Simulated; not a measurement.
Ionisation ladder of thorium, from Th22+ to Th43+. Each ion is in the ground configuration listed by NIST, and IE = E(next ion) - E(this ion). All-electron calculation, non-relativistic Kohn-Sham, LDA (Slater exchange, Perdew-Wang correlation), spin-unpolarised, spherical densities, point nucleus; relativity is left out, which matters for an element this heavy. Program: a radial shooting solver on a logarithmic mesh with Libxc functionals.

| species | configuration | E (hartree) | IE, Delta-SCF (eV) | -e(HOMO) (eV) | HOMO | <r> HOMO (bohr) | IE, NIST (eV) | kind | error (eV) |
|---|---|---|---|---|---|---|---|---|---|
| Th22+ | [Xe] 4f14 | -24178.0126 | 626.44 | 611.35 | 5p | 0.753 | 650 | theory | -23.6 |
| Th23+ | [Kr] 4d10 4f14 5s2 5p5 | -24154.9912 | 656.81 | 641.58 | 5p | 0.747 | 680 | theory | -23.2 |
| Th24+ | [Kr] 4d10 4f14 5s2 5p4 | -24130.8537 | 687.45 | 672.09 | 5p | 0.741 | 720 | theory | -32.6 |
| Th25+ | [Kr] 4d10 4f14 5s2 5p3 | -24105.5905 | 718.32 | 702.85 | 5p | 0.735 | 750 | theory | -31.7 |
| Th26+ | [Kr] 4d10 4f14 5s2 5p2 | -24079.1927 | 749.39 | 733.83 | 5p | 0.730 | 830 | theory | -80.6 |
| Th27+ | [Kr] 4d10 4f14 5s2 5p1 | -24051.6530 | 780.61 | 764.98 | 5p | 0.724 | 870 | theory | -89.4 |
| Th28+ | [Kr] 4d10 4f14 5s2 | -24022.9662 | 864.79 | 848.82 | 5s | 0.704 | 970 | theory | -105.2 |
| Th29+ | [Kr] 4d10 4f14 5s1 | -23991.1856 | 896.51 | 880.74 | 5s | 0.699 | 1010 | theory | -113.5 |
| Th30+ | [Kr] 4d10 4f14 | -23958.2395 | 1175.6 | 1145.3 | 4f | 0.349 | 1090 | theory | +85.6 |
| Th31+ | [Kr] 4d10 4f13 | -23915.0366 | 1237.1 | 1206.2 | 4f | 0.345 | 1160 | theory | +77.1 |
| Th32+ | [Kr] 4d10 4f12 | -23869.5753 | 1299.6 | 1268.2 | 4f | 0.341 | 1240 | theory | +59.6 |
| Th33+ | [Kr] 4d10 4f11 | -23821.8154 | 1363.3 | 1331.3 | 4f | 0.338 | 1310 | theory | +53.3 |
| Th34+ | [Kr] 4d10 4f10 | -23771.7169 | 1428.0 | 1395.4 | 4f | 0.334 | 1380 | theory | +48.0 |
| Th35+ | [Kr] 4d10 4f9 | -23719.2403 | 1493.7 | 1460.7 | 4f | 0.331 | 1460 | theory | +33.7 |
| Th36+ | [Kr] 4d10 4f8 | -23664.3465 | 1560.6 | 1527.0 | 4f | 0.327 | 1530 | theory | +30.6 |
| Th37+ | [Kr] 4d10 4f7 | -23606.9968 | 1628.4 | 1594.3 | 4f | 0.324 | 1600 | theory | +28.4 |
| Th38+ | [Kr] 4d10 4f6 | -23547.1530 | 1697.3 | 1662.7 | 4f | 0.321 | 1680 | theory | +17.3 |
| Th39+ | [Kr] 4d10 4f5 | -23484.7771 | 1767.3 | 1732.1 | 4f | 0.318 | 1760 | theory | +7.3 |
| Th40+ | [Kr] 4d10 4f4 | -23419.8315 | 1838.2 | 1802.6 | 4f | 0.315 | 1830 | theory | +8.2 |
| Th41+ | [Kr] 4d10 4f3 | -23352.2790 | 1910.1 | 1874.0 | 4f | 0.312 | 1910 | theory | +0.1 |
| Th42+ | [Kr] 4d10 4f2 | -23282.0826 | 1983.1 | 1946.4 | 4f | 0.309 | 1980 | theory | +3.1 |
| Th43+ | [Kr] 4d10 4f1 | -23209.2060 | 2057.0 | 2019.9 | 4f | 0.306 | 2060 | theory | -3.0 |

Reference values: NIST Atomic Spectra Database (exp. = measured, semi-emp. = semi-empirical, theory = theoretical value adopted there). The ionisation energy per charge of the ion left behind rises most, in proportion, at Th30+ ([Kr] 4d10 4f14), from 29.884 to 37.923 eV. Relativity is left out here, which matters for elements this heavy. Spin polarisation and multiplet splitting are left out, so open shells lie too high by an amount that depends on their filling.

Beside tabulated values, note that spin-unpolarised runs miss the spin-polarisation part of the exchange energy of open shells.

Cost: 23 timed runs behind this took 0.08 to 0.12 s of wall time each (median 0.09 s), on one thread (processor not recorded).
